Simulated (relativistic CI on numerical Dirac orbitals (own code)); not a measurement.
**Bh61+: computed level list**

Computed by Dirac-Coulomb-Breit CI, KLI orbitals optimised for each configuration, model QED (radiative potential, 1s self-energy scaled to tabulated hydrogen-like ionisation energies), unscaled Slater integrals (own radial code, finite nucleus).

Configurations in the expansion (outside the closed core [Ar] 3d10): 4s2.4p6.4d10, 4s2.4p6.4d9.4f, 4s2.4p5.4d10.4f, 4s.4p6.4d10.4f, 4s2.4p6.4d9.5s, 4s2.4p6.4d9.5p, 4s2.4p6.4d9.5d, 4s2.4p5.4d10.5s, 4s2.4p6.4d9.5f, 4s2.4p5.4d10.5p, 4s2.4p6.4d9.5g, 4s2.4p6.4d9.6s, 4s2.4p5.4d10.5d, 4s.4p6.4d10.5s, 4s2.4p6.4d9.6p, 4s2.4p5.4d10.5f, 4s2.4p6.4d9.6d, 4p6.4d10.4f2, 4p6.4d9.4f3, 4p5.4d10.4f3, 4p6.4d9.4f2.5s, 4p6.4d9.4f2.5p, 4p6.4d9.4f2.5d. Double excitations out of closed p, d and f shells are left out; levels of such configurations are missing from the list, as are those of other unlisted configurations, and high levels can miss mixing partners. These lack a partner that the ground configuration has and come out too high: 4s2.4p5.4d10.5s, 4s2.4p6.4d9.5f, 4s2.4p5.4d10.5p, 4s2.4p6.4d9.5g, 4s2.4p6.4d9.6s.

| No. | Configuration | Term | J | E (eV) | % | Landé g | Lifetime (s) |
| --- | --- | --- | --- | --- | --- | --- | --- |
| 1 | 4s2.4p6.4d10 | 1S | 0 | 0.00 | 100 |  |  |
| 2 | 4s2.4p6.4d9.4f | 3P° | 0 | 352.03 | 100 |  |  |
| 3 | 4s2.4p6.4d9.4f | 3P° | 1 | 358.47 | 68 | 1.165 | 1.71e-10 |
| 4 | 4s2.4p6.4d9.4f | 3H° | 5 | 363.82 | 54 | 1.016 |  |
| 5 | 4s2.4p6.4d9.4f | 3D° | 2 | 365.69 | 53 | 1.054 | 2.12e-04 |
| 6 | 4s2.4p6.4d9.4f | 3F° | 3 | 370.32 | 55 | 1.041 | 1.54e-03 |
| 7 | 4s2.4p6.4d9.4f | 3G° | 4 | 371.23 | 50 | 1.017 | 9.32e-04 |
| 8 | 4s2.4p6.4d9.4f | 3H° | 6 | 397.23 | 100 | 1.157 | 4.28e-06 |
| 9 | 4s2.4p6.4d9.4f | 1D° | 2 | 399.23 | 51 | 1.119 | 1.19e-06 |
| 10 | 4s2.4p6.4d9.4f | 3F° | 4 | 406.12 | 66 | 1.150 | 3.41e-06 |
| 11 | 4s2.4p6.4d9.4f | 3G° | 5 | 409.05 | 82 | 1.154 | 2.88e-06 |
| 12 | 4s2.4p6.4d9.4f | 3D° | 3 | 410.22 | 48 | 1.130 | 2.16e-06 |
| 13 | 4s2.4p6.4d9.4f | 3D° | 1 | 427.00 | 54 | 0.863 | 6.51e-13 |
| 14 | 4s2.4p6.4d9.4f | 3H° | 4 | 480.54 | 83 | 0.826 | 7.58e-08 |
| 15 | 4s2.4p6.4d9.4f | 3F° | 2 | 484.52 | 51 | 0.859 | 7.39e-08 |
| 16 | 4s2.4p6.4d9.4f | 3G° | 3 | 493.27 | 69 | 0.825 | 7.02e-08 |
| 17 | 4s2.4p6.4d9.4f | 3P° | 2 | 514.50 | 46 | 1.261 | 7.78e-08 |
| 18 | 4s2.4p6.4d9.4f | 3H° | 5 | 519.87 | 45 | 1.032 | 6.85e-08 |
| 19 | 4s2.4p6.4d9.4f | 3F° | 3 | 525.03 | 41 | 1.130 | 6.97e-08 |
| 20 | 4s2.4p6.4d9.4f | 3G° | 4 | 526.82 | 47 | 1.064 | 7.03e-08 |
| 21 | 4s2.4p6.4d9.4f | 1P° | 1 | 534.26 | 81 | 0.944 | 7.89e-14 |
| 22 | 4s2.4p5.4d10.4f | 3D | 1 | 813.64 | 100 | 0.490 | 2.49e-13 |
| 23 | 4s2.4p5.4d10.4f | 3G | 4 | 821.68 | 55 | 1.026 | 2.40e-13 |
| 24 | 4s2.4p5.4d10.4f | 3D | 2 | 822.96 | 55 | 0.940 | 2.43e-13 |
| 25 | 4s2.4p5.4d10.4f | 3F | 3 | 827.23 | 51 | 0.990 | 2.39e-13 |
| 26 | 4s2.4p5.4d10.4f | 3G | 5 | 854.76 | 100 | 1.190 | 2.42e-13 |
| 27 | 4s2.4p5.4d10.4f | 1F | 3 | 860.35 | 44 | 1.130 | 2.44e-13 |
| 28 | 4s2.4p5.4d10.4f | 3F | 4 | 866.00 | 71 | 1.169 | 2.37e-13 |
| 29 | 4s2.4p5.4d10.4f | 1D | 2 | 867.50 | 63 | 0.986 | 2.53e-13 |
| 30 | 4s2.4p6.4d9.5s | 3D | 3 | 1122.82 | 100 | 1.323 | 2.20e-08 |
| 31 | 4s2.4p6.4d9.5s | 1D | 2 | 1124.93 | 59 | 1.058 | 1.33e-10 |
| 32 | 4s2.4p6.4d9.5p | 3P° | 2 | 1226.32 | 50 | 1.285 | 1.53e-11 |
| 33 | 4s2.4p6.4d9.5p | 3F° | 3 | 1227.64 | 45 | 1.099 | 1.48e-11 |
| 34 | 4s2.4p6.4d9.5s | 3D | 1 | 1242.14 | 100 | 0.486 | 7.15e-09 |
| 35 | 4s2.4p6.4d9.5s | 3D | 2 | 1243.53 | 59 | 1.086 | 1.57e-10 |
| 36 | 4s2.4p6.4d9.5p | 3F° | 2 | 1345.84 | 76 | 0.753 | 1.49e-11 |
| 37 | 4s2.4p6.4d9.5p | 3D° | 1 | 1349.47 | 49 | 0.828 | 6.24e-14 |
| 38 | 4s2.4p5.4d10.4f | 3G | 3 | 1477.62 | 73 | 0.815 | 2.61e-14 |
| 39 | 4s2.4p5.4d10.4f | 3F | 2 | 1488.67 | 44 | 0.878 | 2.64e-14 |
| 40 | 4s2.4p6.4d9.5p | 3F° | 4 | 1500.48 | 100 | 1.241 | 3.10e-13 |
| 41 | 4s2.4p6.4d9.5p | 1D° | 2 | 1501.38 | 47 | 1.202 | 3.59e-13 |
| 42 | 4s2.4p6.4d9.5p | 1P° | 1 | 1501.66 | 58 | 1.108 | 4.03e-14 |
| 43 | 4s2.4p6.4d9.5p | 3D° | 3 | 1505.72 | 71 | 1.230 | 2.98e-13 |
| 44 | 4s2.4p5.4d10.4f | 3D | 3 | 1514.80 | 53 | 1.191 | 2.67e-14 |
| 45 | 4s2.4p5.4d10.4f | 3G | 4 | 1517.93 | 41 | 1.073 | 2.59e-14 |

Energies count from the lowest computed level; ° marks odd parity; lifetimes are radiative, by E1, M1, E2, M2, E3 decay to levels of this space only; some are left blank where a channel outside the calculation adds to the decay or the decay crosses a small, uncertain gap.

The mean weight of the leading LS term, summed over parents, in these 45 levels is 65 %, and that of the leading jj configuration (from the same eigenvectors) 99 %, so jj coupling describes them better and the LS labels are nominal.

At this charge energies of transitions that change n are usually good to better than 1 %, and those within a shell (Δn = 0) to a few per cent.

LS names give the leading component of a level, which can be under half, so a name can repeat, a term be missing and a line seem to break the LS rules.

The run behind this took 3.9 s on one thread of Arm Neoverse V2. The host was shared with other jobs.
